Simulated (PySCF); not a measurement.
Level of theory: ωB97X-D3(BJ)/def2-TZVP // PBE0-D3(BJ)/def2-TZVP in PySCF.

```python
import json, numpy as np
from pyscf import gto, dft
from fastk import lowrank_exchange
atoms = """
B      1.678998    -0.116318    -0.042370
N      0.448893    -0.030970    -0.011922
C     -0.948629     0.065757     0.023759
H      2.847522    -0.197434    -0.071063
H     -1.269977     1.108085     0.114073
H     -1.360679    -0.485441     0.874796
H     -1.396127    -0.343679    -0.887272
"""
def scf(charge, spin, dm0=None):
    mol = gto.M(atom=atoms, basis='def2-tzvp', ecp={}, charge=charge, spin=spin, verbose=4, max_memory=5040)
    mf = dft.KS(mol, xc='wb97x-d3bj').density_fit(auxbasis="def2-universal-jkfit")
    mf.grids.level = 3
    mf.conv_tol = 1e-8
    mf.max_cycle = 60
    mf.kernel(dm0)
    if not mf.converged:
        mf = mf.newton().run(mf.mo_coeff, mf.mo_occ).undo_soscf()
    return mf
mf = scf(0, 0)
lowrank_exchange(mf)  # same exchange matrices as the stock routine, built faster for response steps
e, occ = np.ravel(mf.mo_energy), np.ravel(mf.mo_occ)
ev = 27.211386245988
occupied, empty = np.sort(e[occ > 0]) * ev, np.sort(e[occ == 0]) * ev
print("highest occupied levels (eV):", np.round(occupied[-6:], 3))
print("lowest empty levels (eV):", np.round(empty[:6], 3))
res = dict(converged=bool(mf.converged), energy=mf.e_tot, dispersion=float(mf.get_dispersion()) if mf.do_disp() else 0.0, nlc=bool(mf.do_nlc()), nao=mf.mol.nao, cycles=mf.cycles,
           occupied=occupied[-8:].tolist(), empty=empty[:8].tolist(), dipole=mf.dip_moment().tolist(), s2=float(mf.spin_square()[0]),
           mulliken=mf.mulliken_pop(verbose=3)[1].tolist(), meta_lowdin=mf.mulliken_meta(verbose=3)[1].tolist())
mf.grids = dft.gen_grid.Grids(mf.mol).set(level=1).build()  # coarser grid for the response steps
for singlet, n in ((True, 6), (False, 3)):
    td = mf.TDA(); td.singlet = singlet; td.nstates = n; td.conv_tol = 1e-4; td.kernel(); td.analyze(verbose=3)
    res["singlets" if singlet else "triplets"] = dict(e=(td.e * ev).tolist(), converged=np.ravel(td.converged).tolist(), f=td.oscillator_strength().tolist() if singlet else None)
dm = mf.make_rdm1()
res["vertical"] = []
for charge, spin in [(1, 1)]:
    ion = scf(charge, spin, np.array([dm / 2, dm / 2]) if dm.ndim == 2 else dm.sum(0))
    res["vertical"].append(dict(charge=charge, spin=spin, energy=ion.e_tot, converged=bool(ion.converged), s2=float(ion.spin_square()[0]), homo=float(np.ravel(ion.mo_energy)[np.ravel(ion.mo_occ) > 0].max() * ev)))
json.dump(res, open("result.json", "w"))
```

Output (fastk is a local helper that only speeds up exchange builds; the second block of atomic charges is the meta-Löwdin one):

```
nuclear repulsion = 59.3643456112994
number of shells = 49
number of NR pGTOs = 170
number of NR cGTOs = 117
basis = def2-tzvp
ecp = {}

******** <class 'pyscf.df.df_jk.DFRKS'> ********
method = DFRKS
initial guess = minao
damping factor = 0
level_shift factor = 0
DIIS = <class 'pyscf.scf.diis.CDIIS'>
diis_start_cycle = 1
diis_space = 8
diis_damp = 0
SCF conv_tol = 1e-08
SCF conv_tol_grad = None
SCF max_cycles = 60
direct_scf = False
XC library pyscf.dft.libxc version 7.1.2
    S. Lehtola, C. Steigemann, M. J. T. Oliveira, and M. A. L. Marques,  SoftwareX 7, 1–5 (2018)
XC functionals = wb97x-d3bj
    N. Mardirossian and M. Head-Gordon,  Phys. Chem. Chem. Phys. 16, 9904–9924 (2014)
radial grids:
    Treutler-Ahlrichs [JCP 102, 346 (1995); DOI:10.1063/1.469408] (M4) radial grids

becke partition: Becke, JCP 88, 2547 (1988); DOI:10.1063/1.454033
grids dens level: 3
symmetrized grids: False
small_rho_cutoff = 0
Initial guess from minao.
tot grids = 81304
******** <class 'pyscf.df.df.DF'> ********
auxbasis = def2-universal-jkfit
Create RSH-DF object <pyscf.df.df.DF object at 0x1464325cf7d0> for omega=0.3
******** <class 'pyscf.df.df.DF'> ********
auxbasis = auxmol.basis = def2-universal-jkfit
Calc dispersion correction with DFTD3.
Parameters: xc=wb97x, version=d3bj, atm=False
init E= -120.443728292003
  HOMO = -0.32381757537222  LUMO = 0.0290378380727646  gap/eV = 9.60168
cycle= 1 E= -120.167111886342  delta_E= 0.277  |g|= 0.415  |ddm|= 1.88
  HOMO = -0.305562616942414  LUMO = 0.110978927184291  gap/eV = 11.33467
cycle= 2 E= -120.161972547531  delta_E= 0.00514  |g|= 0.497  |ddm|= 0.43
  HOMO = -0.373330316112378  LUMO = 0.0977847758664887  gap/eV = 12.81969
cycle= 3 E= -120.211504012341  delta_E= -0.0495  |g|= 0.0431  |ddm|= 0.218
  HOMO = -0.375796165244079  LUMO = 0.0979471534672704  gap/eV = 12.89121
cycle= 4 E= -120.21199157329  delta_E= -0.000488  |g|= 0.0198  |ddm|= 0.0406
  HOMO = -0.376104876831485  LUMO = 0.0991687802422336  gap/eV = 12.93285
cycle= 5 E= -120.212090342379  delta_E= -9.88e-05  |g|= 0.00374  |ddm|= 0.0157
  HOMO = -0.375804890441115  LUMO = 0.0991956476038316  gap/eV = 12.92542
cycle= 6 E= -120.212094302748  delta_E= -3.96e-06  |g|= 0.000595  |ddm|= 0.0035
  HOMO = -0.375940970742833  LUMO = 0.0991000521342893  gap/eV = 12.92652
cycle= 7 E= -120.212094442672  delta_E= -1.4e-07  |g|= 0.000197  |ddm|= 0.00108
  HOMO = -0.375930582922696  LUMO = 0.0991209531670751  gap/eV = 12.92681
cycle= 8 E= -120.212094455057  delta_E= -1.24e-08  |g|= 3.19e-05  |ddm|= 0.000366
  HOMO = -0.375938466894238  LUMO = 0.0991187366733859  gap/eV = 12.92696
cycle= 9 E= -120.212094455453  delta_E= -3.96e-10  |g|= 4.35e-06  |ddm|= 7.73e-05
  HOMO = -0.375938271918084  LUMO = 0.0991191671521235  gap/eV = 12.92697
Extra cycle  E= -120.212094455462  delta_E= -8.67e-12  |g|= 2.35e-06  |ddm|= 1.06e-05
converged SCF energy = -120.212094455462
highest occupied levels (eV): [-16.457 -14.952 -14.952 -14.923 -10.23  -10.23 ]
lowest empty levels (eV): [2.697 2.697 2.94  3.713 4.312 5.667]
Calc dispersion correction with DFTD3.
Parameters: xc=wb97x, version=d3bj, atm=False
Dipole moment(X, Y, Z, Debye): -0.28764,  0.01966,  0.00845
 ** Mulliken atomic charges  **
charge of    0B =     -0.22427
charge of    1N =      0.01629
charge of    2C =     -0.24459
charge of    3H =      0.07256
charge of    4H =      0.12667
charge of    5H =      0.12667
charge of    6H =      0.12667
 ** Mulliken atomic charges  **
charge of    0B =      0.00088
charge of    1N =     -0.20087
charge of    2C =     -0.20178
charge of    3H =      0.04702
charge of    4H =      0.11825
charge of    5H =      0.11825
charge of    6H =      0.11825
tot grids = 25368

******** <class 'pyscf.tdscf.rks.TDA'> for <class 'pyscf.df.df_jk.DFRKS'> ********
nstates = 6 singlet
deg_eia_thresh = 1.000e-03
wfnsym = None
conv_tol = 0.0001
eigh lindep = 1e-12
eigh level_shift = 0
eigh max_cycle = 100

Excitation energies (eV)
[6.69320919 6.85308894 6.85310814 7.89477353 7.89491312 9.25191989]

** Singlet excitation energies and oscillator strengths **
Excited State   1:      6.69321 eV    185.24 nm  f=0.0000
Excited State   2:      6.85309 eV    180.92 nm  f=0.0016
Excited State   3:      6.85311 eV    180.92 nm  f=0.0016
Excited State   4:      7.89477 eV    157.05 nm  f=0.0260
Excited State   5:      7.89491 eV    157.04 nm  f=0.0260
Excited State   6:      9.25192 eV    134.01 nm  f=0.7861

******** <class 'pyscf.tdscf.rks.TDA'> for <class 'pyscf.df.df_jk.DFRKS'> ********
nstates = 3 triplet
deg_eia_thresh = 1.000e-03
wfnsym = None
conv_tol = 0.0001
eigh lindep = 1e-12
eigh level_shift = 0
eigh max_cycle = 100

Excitation energies (eV)
[5.8673204  6.25422478 6.25427073]

** Triplet excitation energies and oscillator strengths **
Excited State   1:      5.86732 eV    211.31 nm  f=0.0000
Excited State   2:      6.25422 eV    198.24 nm  f=0.0000
Excited State   3:      6.25427 eV    198.24 nm  f=0.0000

nuclear repulsion = 59.3643456112994
number of shells = 49
number of NR pGTOs = 170
number of NR cGTOs = 117
basis = def2-tzvp
ecp = {}

******** <class 'pyscf.df.df_jk.DFUKS'> ********
method = DFUKS
initial guess = minao
damping factor = 0
level_shift factor = 0
DIIS = <class 'pyscf.scf.diis.CDIIS'>
diis_start_cycle = 1
diis_space = 8
diis_damp = 0
SCF conv_tol = 1e-08
SCF conv_tol_grad = None
SCF max_cycles = 60
direct_scf = False
number electrons alpha = 11  beta = 10
XC library pyscf.dft.libxc version 7.1.2
    S. Lehtola, C. Steigemann, M. J. T. Oliveira, and M. A. L. Marques,  SoftwareX 7, 1–5 (2018)
XC functionals = wb97x-d3bj
    N. Mardirossian and M. Head-Gordon,  Phys. Chem. Chem. Phys. 16, 9904–9924 (2014)
radial grids:
    Treutler-Ahlrichs [JCP 102, 346 (1995); DOI:10.1063/1.469408] (M4) radial grids

becke partition: Becke, JCP 88, 2547 (1988); DOI:10.1063/1.454033
grids dens level: 3
symmetrized grids: False
small_rho_cutoff = 0
tot grids = 81304
******** <class 'pyscf.df.df.DF'> ********
auxbasis = def2-universal-jkfit
Create RSH-DF object <pyscf.df.df.DF object at 0x14640a099bd0> for omega=0.3
******** <class 'pyscf.df.df.DF'> ********
auxbasis = auxmol.basis = def2-universal-jkfit
Calc dispersion correction with DFTD3.
Parameters: xc=wb97x, version=d3bj, atm=False
init E= -120.212094455462
  alpha nocc = 11  HOMO = -0.375937969771295  LUMO = 0.0991190816130192

WARN: beta  nocc = 10  HOMO -0.375942845893482 >= LUMO -0.375937969771295

WARN: HOMO -0.375937969771295 >= LUMO -0.375937969771295

cycle= 1 E= -119.776233601433  delta_E= 0.436  |g|= 0.304  |ddm|= 0.419
  alpha nocc = 11  HOMO = -0.751126433375813  LUMO = -0.195868656312069
  beta  nocc = 10  HOMO = -0.743488234660967  LUMO = -0.496699389417918
  HOMO = -0.743488234661  LUMO = -0.496699389418  gap/eV = 6.71547
cycle= 2 E= -119.795200718378  delta_E= -0.019  |g|= 0.313  |ddm|= 0.322
  alpha nocc = 11  HOMO = -0.690164027686702  LUMO = -0.150467333721691
  beta  nocc = 10  HOMO = -0.67992879216717  LUMO = -0.407662925523145
  HOMO = -0.679928792167  LUMO = -0.407662925523  gap/eV = 7.40873
cycle= 3 E= -119.8328813329  delta_E= -0.0377  |g|= 0.0299  |ddm|= 0.138
  alpha nocc = 11  HOMO = -0.675398500183988  LUMO = -0.136508774055381
  beta  nocc = 10  HOMO = -0.664419995449231  LUMO = -0.38648012891047
  HOMO = -0.664419995449  LUMO = -0.38648012891  gap/eV = 7.56313
cycle= 4 E= -119.833496788631  delta_E= -0.000615  |g|= 0.011  |ddm|= 0.0349
  alpha nocc = 11  HOMO = -0.674833597359934  LUMO = -0.13657687482949
  beta  nocc = 10  HOMO = -0.663398849070433  LUMO = -0.383494732513448
  HOMO = -0.66339884907  LUMO = -0.383494732513  gap/eV = 7.61658
cycle= 5 E= -119.833657428721  delta_E= -0.000161  |g|= 0.00537  |ddm|= 0.0143
  alpha nocc = 11  HOMO = -0.67489296956291  LUMO = -0.137447081818893
  beta  nocc = 10  HOMO = -0.663223564689725  LUMO = -0.382980115551861
  HOMO = -0.66322356469  LUMO = -0.382980115552  gap/eV = 7.62581
cycle= 6 E= -119.83370980262  delta_E= -5.24e-05  |g|= 0.00276  |ddm|= 0.00776
  alpha nocc = 11  HOMO = -0.67547540435806  LUMO = -0.137751292410243
  beta  nocc = 10  HOMO = -0.663546059275566  LUMO = -0.382901435567341
  HOMO = -0.663546059276  LUMO = -0.382901435567  gap/eV = 7.63673
cycle= 7 E= -119.833729444748  delta_E= -1.96e-05  |g|= 0.00104  |ddm|= 0.005
  alpha nocc = 11  HOMO = -0.675657141443406  LUMO = -0.138075036643485
  beta  nocc = 10  HOMO = -0.663609681497316  LUMO = -0.382883248404028
  HOMO = -0.663609681497  LUMO = -0.382883248404  gap/eV = 7.63896
cycle= 8 E= -119.833732668118  delta_E= -3.22e-06  |g|= 0.000238  |ddm|= 0.00273
  alpha nocc = 11  HOMO = -0.675684723145089  LUMO = -0.138093971973428
  beta  nocc = 10  HOMO = -0.663602665965152  LUMO = -0.382889733346998
  HOMO = -0.663602665965  LUMO = -0.382889733347  gap/eV = 7.63859
cycle= 9 E= -119.83373281225  delta_E= -1.44e-07  |g|= 7.3e-05  |ddm|= 0.000531
  alpha nocc = 11  HOMO = -0.675689816956073  LUMO = -0.138098832877128
  beta  nocc = 10  HOMO = -0.663593538058414  LUMO = -0.382883220793852
  HOMO = -0.663593538058  LUMO = -0.382883220794  gap/eV = 7.63852
cycle= 10 E= -119.833732828521  delta_E= -1.63e-08  |g|= 2.35e-05  |ddm|= 0.000191
  alpha nocc = 11  HOMO = -0.675693595988053  LUMO = -0.138099649279557
  beta  nocc = 10  HOMO = -0.663592054273511  LUMO = -0.382885255718577
  HOMO = -0.663592054274  LUMO = -0.382885255719  gap/eV = 7.63842
cycle= 11 E= -119.833732830615  delta_E= -2.09e-09  |g|= 1.26e-05  |ddm|= 5.5e-05
  alpha nocc = 11  HOMO = -0.675694966868161  LUMO = -0.138100506717223
  beta  nocc = 10  HOMO = -0.663592294379431  LUMO = -0.382886200096758
  HOMO = -0.663592294379  LUMO = -0.382886200097  gap/eV = 7.63840
Extra cycle  E= -119.83373283131  delta_E= -6.95e-10  |g|= 1.09e-05  |ddm|= 2.14e-05
converged SCF energy = -119.83373283131  <S^2> = 0.75337889  2S+1 = 2.003376
```

Cost: very roughly 50 core-seconds.
